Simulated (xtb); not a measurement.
xtb input (GFN-FF):

```bash
xtb mol.xyz --gfnff --opt tight --chrg 0 --uhf 0
```
mol.xyz:
```
3

Hf     0.00062220    -0.00152625    -0.16617974
F      1.69377076    -0.00684155     0.67118886
F     -1.69874835     0.01905151     0.65824903
```

End of the output:

```
         :::::::::::::::::::::::::::::::::::::::::::::::::::::
         ::                     SUMMARY                     ::
         :::::::::::::::::::::::::::::::::::::::::::::::::::::
         :: total energy              -0.545685337801 Eh    ::
         :: gradient norm              0.000033308765 Eh/a0 ::
         ::.................................................::
         :: bond energy               -0.444474950529 Eh    ::
         :: angle energy               0.000000000341 Eh    ::
         :: torsion energy             0.000000000000 Eh    ::
         :: repulsion energy           0.003875846531 Eh    ::
         :: electrostat energy        -0.104583995124 Eh    ::
         :: dispersion energy         -0.000502239020 Eh    ::
         :: HB energy                  0.000000000000 Eh    ::
         :: XB energy                  0.000000000000 Eh    ::
         :: bonded atm energy          0.000000000000 Eh    ::
         :: external energy            0.000000000000 Eh    ::
         :: add. restraining           0.000000000000 Eh    ::
         :: total charge              -0.000000000000 e     ::
         :::::::::::::::::::::::::::::::::::::::::::::::::::::

           -------------------------------------------------
          |                Property Printout                |
           -------------------------------------------------

molecular dipole:
                 x           y           z       tot (Debye)
 q only:       -0.000       0.000       0.000       0.001
           -------------------------------------------------
          |                Geometry Summary                 |
           -------------------------------------------------

      molecular mass/u    :      216.4817850
   center of mass at/Å    :       -0.0014522       0.0035623       0.3878668
  moments of inertia/u·Å² :        0.1687905E-05   0.1325743E+03   0.1325743E+03
rotational constants/cm⁻¹ :        0.9987311E+07   0.1271561E+00   0.1271561E+00

 * 2 selected distances

     #   Z          #   Z                                           value/Å
     1  72 Hf       2   9 F                                       1.8679111 (min)
     1  72 Hf       3   9 F                                       1.8679111 (max)

 * 1 distinct bonds (by element types)

   Z      Z             #   av. dist./Å        max./Å        min./Å
   9 F   72 Hf          2     1.8679111     1.8679111     1.8679111

optimized geometry written to: xtbopt.xyz

           -------------------------------------------------
          | TOTAL ENERGY               -0.545685337801 Eh   |
          | GRADIENT NORM               0.000033308765 Eh/α |
           -------------------------------------------------
########################################################################
[WARNING] Runtime exception occurred
-1- gfnff_setup: Could not read topology file.
########################################################################

------------------------------------------------------------------------
------------------------------------------------------------------------
 total:
 SCF:
 ANC optimizer:
Note: The following floating-point exceptions are signalling: IEEE_UNDERFLOW_FLAG IEEE_DENORMAL
normal termination of xtb
```
